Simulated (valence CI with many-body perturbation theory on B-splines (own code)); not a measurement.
# E1 transitions of Sg XCIV

Computed by relativistic CI+MBPT: three valence electrons over a frozen Dirac-Fock core [Ne], a basis of 11 s, 11 p, 10 d, 8 f, 5 g, 2 h functions for each j, with the one-electron correlation potential Σ1, the two-electron term Σ2, the three-electron term Σ3, Breit, model QED; selected CI, second order for the rest, scaled by the run's own slope (own B-spline code, finite nucleus).

The last digits are not significant, and no measured levels were compared; by estimate large intervals hold to a few tenths of a per cent, small ones and those within an open d or f shell to about a per cent.

Lines 101 to 150 of 571 in falling wavelength, among levels below 75874 × 10³ cm⁻¹, chosen from the strongest by gf and those to the six lowest levels. Wavelengths and rates use the calculated energies. Electric multipoles are in the length gauge with retardation, E1 and E2 with the static RPA response of the core. Weak lines are less certain than strong ones. Lines between different terms over intervals too small for the method are left out, as are lines whose strength nearly cancels. Where a level lies close to another of its J and parity, the split of strength between their lines is uncertain. The highest levels of a list are the least certain.

Levels are named by their leading jj configuration (3d3/2^4 stands for four electrons in 3d with j = 3/2), which in mixed levels can hold well under half, so a name can repeat and another be missing. Letters in brackets count levels of one name in rising energy.

```
λ vac (nm)                          Upper                          Lower   A (s⁻¹)  log gf  Branch %
     1.596  (3p3/2 3d3/2 3d5/2) J=5/2 [c]          (3p3/2^2 3d3/2) J=5/2  1.51e+12   -0.46       1.2
     1.596     (3s 3d3/2 3d5/2) J=7/2 [b]     (3s 3p3/2 3d3/2) J=5/2 [b]  2.34e+12   -0.15       3.2
     1.596      (3p3/2 3d5/2^2) J=5/2 [b]      (3p3/2^2 3d5/2) J=5/2 [a]  2.02e+12   -0.34       2.5
     1.594      (3p3/2 3d5/2^2) J=3/2 [a]      (3p3/2^2 3d5/2) J=5/2 [a]  2.05e+12   -0.51       2.7
     1.593      (3d3/2 3d5/2^2) J=3/2 [b]  (3p3/2 3d3/2 3d5/2) J=1/2 [b]  1.22e+12   -0.73       2.1
     1.593      (3d3/2 3d5/2^2) J=5/2 [b]  (3p3/2 3d3/2 3d5/2) J=7/2 [c]  6.94e+11   -0.80       1.2
     1.593          (3p3/2 3d5/2^2) J=1/2          (3p3/2^2 3d5/2) J=1/2  3.92e+12   -0.52       5.1
     1.593  (3p3/2 3d3/2 3d5/2) J=1/2 [b]      (3p3/2^2 3d3/2) J=3/2 [b]  2.32e+12   -0.75       1.8
     1.592          (3d3/2^2 3d5/2) J=3/2      (3p3/2 3d3/2^2) J=3/2 [a]  1.13e+12   -0.76       1.0
     1.591      (3p3/2 3d5/2^2) J=3/2 [b]      (3p3/2^2 3d5/2) J=5/2 [b]  1.73e+12   -0.58       2.2
     1.590             (3s 3d5/2^2) J=1/2     (3s 3p3/2 3d5/2) J=3/2 [b]  2.65e+12   -0.70      41.8
     1.590  (3p1/2 3d3/2 3d5/2) J=3/2 [a]  (3p1/2 3p3/2 3d3/2) J=3/2 [a]  1.16e+12   -0.76      35.7
     1.590      (3p1/2 3d3/2 3d5/2) J=1/2  (3p1/2 3p3/2 3d3/2) J=1/2 [a]  1.73e+12   -0.88      71.2
     1.590     (3s 3p3/2 3d5/2) J=5/2 [b]             (3s 3p3/2^2) J=3/2  3.38e+12   -0.11       3.7
     1.589     (3s 3d3/2 3d5/2) J=5/2 [a]     (3s 3p3/2 3d3/2) J=3/2 [a]  1.79e+12   -0.39       2.5
     1.589  (3p1/2 3p3/2 3d5/2) J=3/2 [b]          (3p1/2 3p3/2^2) J=1/2  1.51e+12   -0.64       4.0
     1.589  (3p1/2 3d3/2 3d5/2) J=7/2 [a]  (3p1/2 3p3/2 3d3/2) J=5/2 [a]  1.27e+12   -0.41      54.9
     1.589     (3s 3d3/2 3d5/2) J=3/2 [b]     (3s 3p3/2 3d3/2) J=3/2 [b]  9.16e+11   -0.86       0.7
     1.589     (3s 3p1/2 3d5/2) J=5/2 [b]     (3s 3p1/2 3p3/2) J=3/2 [b]  1.16e+12   -0.58      57.2
     1.587      (3p3/2^2 3d5/2) J=5/2 [b]                (3p3/2^3) J=3/2  4.00e+12   -0.04       2.7
     1.586  (3p3/2 3d3/2 3d5/2) J=9/2 [b]          (3p3/2^2 3d3/2) J=7/2  3.45e+12    0.11       2.8
     1.586  (3p3/2 3d3/2 3d5/2) J=3/2 [b]          (3p3/2^2 3d3/2) J=1/2  1.96e+12   -0.53       1.5
     1.584      (3d3/2 3d5/2^2) J=3/2 [a]  (3p3/2 3d3/2 3d5/2) J=3/2 [a]  1.63e+12   -0.61       2.7
     1.584             (3s 3d5/2^2) J=5/2     (3s 3p3/2 3d5/2) J=3/2 [a]  6.09e+11   -0.86      11.9
     1.582  (3p1/2 3p3/2 3d5/2) J=5/2 [a]     (3s 3p3/2 3d3/2) J=5/2 [a]  1.04e+12   -0.63       4.1
     1.582      (3d3/2 3d5/2^2) J=7/2 [a]  (3p3/2 3d3/2 3d5/2) J=7/2 [a]  1.17e+12   -0.45       2.0
     1.582             (3s^2 3d5/2) J=5/2             (3s^2 3p3/2) J=3/2  2.18e+12   -0.31     100.0
     1.581         (3s 3p1/2 3d5/2) J=3/2     (3s 3p1/2 3p3/2) J=3/2 [b]  3.63e+11   -1.26       9.0
     1.579      (3p3/2 3d5/2^2) J=3/2 [b]          (3p3/2^2 3d5/2) J=3/2  3.83e+12   -0.24       4.9
     1.579         (3d3/2 3d5/2^2) J=11/2     (3p3/2 3d3/2 3d5/2) J=11/2  9.48e+11   -0.37       1.8
     1.579      (3d3/2 3d5/2^2) J=3/2 [b]  (3p3/2 3d3/2 3d5/2) J=5/2 [d]  2.37e+12   -0.45       4.0
     1.579  (3p1/2 3d3/2 3d5/2) J=5/2 [a]  (3p1/2 3p3/2 3d3/2) J=5/2 [a]  7.23e+11   -0.79      15.3
     1.579         (3s 3p1/2 3d5/2) J=7/2         (3s 3p1/2 3p3/2) J=5/2  1.82e+12   -0.27      97.0
     1.577     (3s 3p3/2 3d5/2) J=7/2 [a]             (3s 3p3/2^2) J=5/2  2.50e+12   -0.13      54.6
     1.573          (3p1/2^2 3d5/2) J=5/2          (3p1/2^2 3p3/2) J=3/2  1.23e+12   -0.56      58.0
     1.573  (3p3/2 3d3/2 3d5/2) J=5/2 [c]      (3p3/2^2 3d3/2) J=3/2 [a]  1.37e+12   -0.52       1.0
     1.572     (3s 3p3/2 3d5/2) J=3/2 [b]             (3s 3p3/2^2) J=1/2  1.70e+12   -0.60       1.8
     1.572  (3p1/2 3p3/2 3d5/2) J=5/2 [b]          (3p1/2 3p3/2^2) J=3/2  2.46e+12   -0.26       4.3
     1.570     (3s 3p1/2 3d5/2) J=5/2 [a]     (3s 3p1/2 3p3/2) J=3/2 [a]  2.01e+12   -0.35      95.3
     1.569  (3p1/2 3d3/2 3d5/2) J=5/2 [b]             (3s 3d3/2^2) J=3/2  6.81e+11   -0.82       0.9
     1.566  (3p1/2 3d3/2 3d5/2) J=7/2 [b]  (3p1/2 3p3/2 3d3/2) J=5/2 [b]  1.45e+12   -0.37       2.0
     1.564      (3d3/2 3d5/2^2) J=7/2 [b]  (3p3/2 3d3/2 3d5/2) J=7/2 [b]  1.70e+12   -0.30       3.0
     1.562     (3s 3d3/2 3d5/2) J=7/2 [a]     (3s 3p3/2 3d3/2) J=5/2 [a]  2.18e+12   -0.20       6.5
     1.560  (3p1/2 3d3/2 3d5/2) J=3/2 [b]  (3p1/2 3p3/2 3d3/2) J=1/2 [b]  1.10e+12   -0.79       1.4
     1.559          (3p1/2 3d5/2^2) J=1/2  (3p1/2 3p3/2 3d5/2) J=3/2 [b]  1.90e+12   -0.86      36.2
     1.559     (3s 3d3/2 3d5/2) J=3/2 [a]     (3s 3p3/2 3d3/2) J=1/2 [a]  1.49e+12   -0.66       2.0
     1.559  (3p3/2 3d3/2 3d5/2) J=3/2 [b]      (3p3/2^2 3d3/2) J=3/2 [a]  1.17e+12   -0.77       0.9
     1.558          (3p1/2 3d5/2^2) J=7/2      (3p1/2 3p3/2 3d5/2) J=7/2  8.30e+11   -0.62      20.2
     1.554          (3p1/2 3d5/2^2) J=3/2  (3p1/2 3p3/2 3d5/2) J=3/2 [a]  2.00e+12   -0.54      44.5
     1.551          (3d3/2 3d5/2^2) J=9/2  (3p3/2 3d3/2 3d5/2) J=9/2 [a]  9.78e+11   -0.45       1.7
```

Run time: the calculation behind this took 55 s of wall time on one thread of Intel Xeon 6975P-C (Granite Rapids). The host was shared with other jobs.
